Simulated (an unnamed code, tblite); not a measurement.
Species of one formula, C3H12GeSi (singlet), each relaxed with PBE0-D4/def2-SVP in the unnamed code.

The xTB rows come from tblite. LC-ωPBE has ω = 0.4 bohr⁻¹. HSE06 is defined as in plane-wave codes, on full-range PBE exchange. Correlated methods freeze 17 core orbitals; core or outer-core shells of Ge are correlated, in sets that lack core-valence functions.

Other spin states weren't relaxed.

A: Si(GeH3)Me3 (C₃H₁₂GeSi)

B: Ge(SiH3)Me3 (C3H12GeSi)

Question: Estimate which lies lowest at each level, and how far above it the others are (kJ/mol).

Answer: 
```
              level     A     B
           GFN1-xTB   0.0  10.6
           GFN2-xTB  22.1   0.0
        HF/def2-SVP   0.0  34.9
       HF/def2-TZVP   0.0  34.1
    PBE-D4/def2-SVP   0.0  39.7
   PBE-D4/def2-TZVP   0.0  40.6
r2SCAN-D4/def2-TZVP   0.0  43.6
   PBE0-D4/def2-SVP   0.0  40.3
  PBE0-D4/def2-TZVP   0.0  40.9
 HSE06-D4/def2-TZVP   0.0  40.6
  LC-ωPBE/def2-TZVP   0.0  41.9
       MP2/def2-SVP   0.0  33.0
      MP2/def2-TZVP   0.0  24.6
      CCSD/def2-SVP   0.0  33.8
   CCSD(T)/def2-SVP   0.0  33.5
```
Point groups (tolerance 0.1 Å): A not assigned, B not assigned.

The unnamed code was a development build.
